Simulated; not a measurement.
Reactions of C₃H₇BO₂, SMILES `CB(C)OC=O`.

Program: an electronic-structure code. Geometries: PBE0-D4/def2-TZVP. ΔE: electronic, gas phase. CBS: MP2 limit from def2 TZ/QZ plus the TZ coupled-cluster correction, frozen cores. This one scheme is used for every species. Functionals use def2-TZVPP. B3LYP here is the variant with VWN-RPA as its local correlation; programs differ in this. Elements past krypton have def2 core potentials. For Sn outer-core shells are correlated without core-valence functions, which leaves a few kJ/mol of doubt a bond. One conformer a species, not always the lowest.

| reaction | CCSD/CBS(def2) (kcal/mol) | B3LYP-D4 (kcal/mol) | MP2/CBS(def2) (kcal/mol) | ωB97X-V (kcal/mol) | CCSD(T)/CBS(def2) (kcal/mol) |
| --- | --- | --- | --- | --- | --- |
| `CB(C)OC=O` + `C=C=N` → `C=C=NB(C)C` + `O=CO` | -0.9 | -3.3 | -3.3 | -0.7 | -1.4 |
| `CB(C)OC=O` + `N[SiH3]` → `CB(C)N[SiH3]` + `O=CO` | -4.2 | -4.8 | -5.1 | -4.3 | -4.6 |
| `CB(C)OC=O` → `CBOC(C)=O` | 3.9 | 4.1 | 4.5 | 3.6 | 4.1 |
| `CB(C)OC=O` → `B/C=C(/O)OC` | 72.7 | 70.2 | 73.2 | 71.6 | 72.1 |
| `CB(C)OC=O` + HCl → `CB(C)Cl` + `O=CO` | 1.9 | 1.5 | 0.3 | 1.0 | 1.7 |
| `CB(C)OC=O` + `CB[SiH3]` → `CB(C)[SiH3]` + `CBOC=O` | -0.3 | -0.5 | -0.7 | -0.2 | -0.4 |
| `CB(C)OC=O` → `COC1(O)BC1` | 98.2 | 99.9 | 99.2 | 96.2 | 98.3 |
| `CB(C)OC=O` + `[OH][Sn]([OH])([F])[F]` → `C[O][Sn]([OH])([F])[F]` + `CBOC=O` | 26.0 | 24.9 | 27.6 | 25.3 | 26.2 |
| `CB(C)OC=O` + `O[SiH3]` → `CB(C)O[SiH3]` + `O=CO` | -6.8 | -7.7 | -6.8 | -7.1 | -6.8 |
| `CB(C)OC=O` + H₂ → `CBOC=O` + CH₄ | -5.5 | -5.0 | -3.6 | -4.8 | -4.5 |

Largest T1 diagnostic: 0.016, for `O=CO`.

Wall times of runs on species here (2 to 15 atoms): PBE0-D4/def2-TZVPP single point (20 runs), 0.05 to 6 s each on 2 to 4 threads; PBE0-D4/def2-TZVP vibrational analysis (17 runs), 0.15 s to 5.7 min each on 2 to 4 threads, plus one NVIDIA H100 GPU for one of the runs. They ran on various AMD EPYC, Arm Neoverse and Intel Xeon processors (where recorded). Some hosts and some GPUs were shared with other jobs. The program was a development build.
